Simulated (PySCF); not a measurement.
A mixed set of molecules. The calculation used TDDFT wB97X-D/def2-SVPD, vertical, gas phase, core orbitals frozen in the response in PySCF. Geometries: GFN2-xTB; one conformer of each isolated species. Triplets are in the Tamm–Dancoff approximation. 'Strongest' means the level of largest summed f among the lowest 8 singlets; it needn't be the same kind of state in each. Ions are computed without counter-ions or solvent.

Problem. Rank by computed lowest singlet excitation energy, lowest first.
A. `C#CC[P@@]1(=O)C[C@H]1C`
B. `CS/C(=C\F)[C@@H](C)O`
C. `COC1C=CPC=C1`
D. `CC(C)C1=PC=CO1`
E. `p1pp[p-]p1`

Solution. E (3.61 eV), D (5.31 eV), B (5.51 eV), C (5.76 eV), A (6.50 eV).

```tsv
SMILES	S1 (eV)	α (au)	strongest (eV)	f (S1)	LUMO (eV)	S1 mainly
p1pp[p-]p1	3.61	135.5	4.34	0.000	3.85	H-3/H-2→L/L+1 (≥97%)
CC(C)c1occp1	5.31	95.9	6.75	0.182	1.06	H→L (94%)
CS/C(=C\F)[C@@H](C)O	5.51	87.0	6.03	0.022	1.76	H→L (71%)
COC1C=CPC=C1	5.76	96.9	5.97	0.040	1.59	H→L+1 (93%)
C#CC[P@@]1(=O)C[C@H]1C	6.50	92.4	7.51	0.010	1.92	H→L (48%)
```

H and L stand for HOMO and LUMO. A slash joins orbitals within 0.01 eV of each other, whose weights are summed (≥ marks a lower bound).

Mean S1 by what the SMILES shows (count): a double or triple bond but no aromatic ring 5.93 eV (3); an aromatic ring 4.46 eV (2).

- `CC(C)c1occp1`: Löwdin shares by element: HOMO carbon 55% or more, phosphorus 26% (atoms not listed hold the other 19%); LUMO carbon 37% or more, phosphorus 35%, oxygen 14%.
- `CS/C(=C\F)[C@@H](C)O`: Löwdin shares by element: HOMO sulfur 45%, carbon 34% or more, fluorine 7%; LUMO carbon 43% or more, sulfur 32% (atoms not listed hold the other 25%).
- `COC1C=CPC=C1`: Löwdin shares by element: HOMO phosphorus 38%, carbon 35% or more (atoms not listed hold the other 27%); LUMO carbon 47% or more, phosphorus 14% (atoms not listed hold the other 39%).
- `C#CC[P@@]1(=O)C[C@H]1C`: Löwdin shares by element: HOMO oxygen 36%, carbon 32% or more, phosphorus 19%; LUMO carbon 43% or more (atoms not listed hold the other 57%).

Time and hardware: 5 timed runs behind this (TDDFT wB97X-D/def2-SVPD; inputs of 5 to 17 atoms) took 19 s to 2.3 min of wall time each (median 70 s), on one thread of Arm Neoverse N1 or Arm Neoverse V1 (where recorded). Some hosts were shared with other jobs, which can slow a run.
